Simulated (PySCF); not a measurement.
A series of related molecules.

All values: PBE0/pcSseg-1 (PySCF) at GFN2-xTB geometries, gas phase, one conformer each.

Problem. Rank by the lowest Hirshfeld charge on any atom, lowest value first.
A. `C#CCP(C#CC)CC`
B. `CC#CP(C)C(C)(C)C`
C. `CC#CP(N)C(C)(C)C`
D. `CC#CP(CC)CC(C)=O`

Solution. C (-0.257 e), D (-0.229 e), B (-0.164 e), A (-0.136 e).

All values together:

```json
{"SMILES": "CC#CP(CC)CC(C)=O", "formula": "C8H13OP", "μ (D)": "2.66", "HOMO (eV)": "-6.62", "LUMO (eV)": "-0.65", "lowest IAO charge (e)": "-0.485 (C)", "highest IAO charge (e)": "+0.545 (P)", "lowest Hirshfeld charge (e)": "-0.229 (O)", "highest Hirshfeld charge (e)": "+0.186 (P)"}
{"SMILES": "CC#CP(N)C(C)(C)C", "formula": "C7H14NP", "μ (D)": "2.20", "HOMO (eV)": "-6.34", "LUMO (eV)": "0.25", "lowest IAO charge (e)": "-0.761 (N)", "highest IAO charge (e)": "+0.661 (P)", "lowest Hirshfeld charge (e)": "-0.257 (N)", "highest Hirshfeld charge (e)": "+0.209 (P)"}
{"SMILES": "C#CCP(C#CC)CC", "formula": "C8H11P", "μ (D)": "1.28", "HOMO (eV)": "-6.55", "LUMO (eV)": "0.13", "lowest IAO charge (e)": "-0.449 (C)", "highest IAO charge (e)": "+0.556 (P)", "lowest Hirshfeld charge (e)": "-0.136 (C)", "highest Hirshfeld charge (e)": "+0.185 (P)"}
{"SMILES": "CC#CP(C)C(C)(C)C", "formula": "C8H15P", "μ (D)": "1.61", "HOMO (eV)": "-6.30", "LUMO (eV)": "0.51", "lowest IAO charge (e)": "-0.603 (C)", "highest IAO charge (e)": "+0.528 (P)", "lowest Hirshfeld charge (e)": "-0.164 (C)", "highest Hirshfeld charge (e)": "+0.177 (P)"}
```

Conformers: `[CH3:1][C:2]#[C:3][P:4]([CH2:5][CH3:6])[CH2:7][C:8]([CH3:9])=[O:10]` with C3–P4–C5–C6 -52°, C3–P4–C7–C8 162°, P4–C7–C8–C9 72°; `[CH3:1][C:2]#[C:3][P:4]([NH2:5])[C:6]([CH3:7])([CH3:8])[CH3:9]` with C3–P4–N5–H 18° and -108°; `[CH:1]#[C:2][CH2:3][P:4]([C:5]#[C:6][CH3:7])[CH2:8][CH3:9]` with C2–C3–P4–C5 47°, C3–P4–C8–C9 169°.

Cost: 4 timed runs behind this (PBE0/pcSseg-1 NMR shielding; inputs of 20 to 24 atoms) needed 51 s to 1.9 min of wall time each, on one thread of various Arm Neoverse and Intel Xeon processors. The hosts were shared with other jobs, which can slow a run.
